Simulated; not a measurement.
Reaction (atomization): `C[O][Sn]([F])([Cl])[N](C)C` → 3 C• + Cl• + F• + 9 H• + N• + O• + Sn•

Program: an electronic-structure code. Geometries: PBE0-D4/def2-TZVP. ΔE: electronic, gas phase. CBS: MP2 limit from def2 TZ/QZ plus the TZ coupled-cluster correction, frozen cores. This one scheme is used for every species, atoms too. Functionals use def2-TZVPP. No spin–orbit coupling; open shells (•) take unrestricted orbitals. Spin–orbit coupling would lower the free atoms: a little for C, Cl, F, O; strongly for Sn. def2 core potentials past Kr. For Sn outer-core shells are correlated without core-valence functions, so the limit isn't a true one: a few kJ/mol of doubt a bond, and 10 to 20 or more in all where bonds break to atoms. One conformer a species, not always the lowest.

`C[O][Sn]([F])([Cl])[N](C)C`:

```xyz
17

C    -2.813   -0.680   -0.116
O    -2.026   -0.264    0.982
Sn   -0.153   -0.743    1.066
F     0.303   -0.358    2.879
Cl    0.173   -3.001    0.750
N     0.900    0.278   -0.276
C     0.711    1.714   -0.319
C     2.247   -0.141   -0.598
H    -2.868   -1.772   -0.194
H    -2.443   -0.281   -1.068
H    -3.824   -0.299    0.045
H    -0.322    1.976   -0.078
H     1.373    2.258    0.370
H     0.915    2.077   -1.334
H     2.490    0.176   -1.620
H     2.332   -1.229   -0.563
H     3.004    0.288    0.073
```

```
                     species  BHLYP-D4 energy (Eh)
`C[O][Sn]([F])([Cl])[N](C)C`           -1024.05690
                          C•             -37.84774
                         Cl•            -460.15612
                          F•             -99.74467
                          H•              -0.49854
                          N•             -54.59085
                          O•             -75.07712
                         Sn•            -214.18811
```

(1) Work out ΔE.

Largest T1 diagnostic among the species: 0.013.

Answers

(1) ΔE = 9 × (-0.49854) + 3 × (-37.84774) + (-460.15612) + (-99.74467) + (-54.59085) + (-75.07712) + (-214.18811) − (-1024.05690) = 2.26995 Eh = +1424.4 kcal/mol. CCSD(T)/CBS gives +1484.5 kcal/mol.

From r2SCAN to r2SCAN0 (25 % exact exchange), in def2-TZVPP and without D4, ΔE moves by −29.2 kcal/mol: exact exchange takes away binding that semilocal exchange gives to molecules. In def2-TZVPP, CCSD(T) changes the Hartree–Fock value by +399.5 kcal/mol (the triples alone add +25.6 kcal/mol) and MP2 changes it by +425.5 kcal/mol; breaking electron pairs costs correlation energy, which Hartree–Fock lacks. The D4 term adds +16.7 kcal/mol with B3LYP and +9.1 kcal/mol with PBE0; it sums over pairs of atoms, weighted by their polarisabilities, and B3LYP, whose exchange is more repulsive, gets the larger term.

B3LYP here is the variant with VWN-RPA as its local correlation; programs differ in this.

For atomizations the MP2-based limit and the directly extrapolated one differ by several kJ/mol either way, and by 10 to 25 for some Ge, Se and Sn compounds, so smaller differences from it don't rank the levels.

Wall times of runs on species here (17 atoms): PBE0-D4/def2-TZVPP single point, 2.4 s; BHLYP-D4/def2-TZVPP single point, 3.7 s; CCSD(T)/def2-TZVPP single point, 22 s; PBE0-D4/def2-TZVP relaxation, 22 s. They ran on one NVIDIA H100 GPU, with 3 threads (processor not recorded). Some GPUs were shared, so the times are rough. The program was a development build.
